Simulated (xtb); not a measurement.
xtb was given this input:
```
$ xtb mol.xyz --gfn 2 --uhf 1 --opt vtight --json

# file mol.xyz
6

N      1.13026632    -0.56355794    -0.04222109
Si    -0.43866235     0.13630823    -0.00857111
H      1.99741301    -0.07359979    -0.29998734
H     -0.86402729    -0.13194063     1.50541552
H     -1.24620869    -0.85811325    -0.82357690
H     -0.59738960     1.53241689    -0.35040956
```

Question: What does this run give for the total energy at the end of the optimisation, dipole moment?

Answer: 
The total energy at the end of the optimisation is -6.612794 Ha. The dipole moment is 1.48 D.
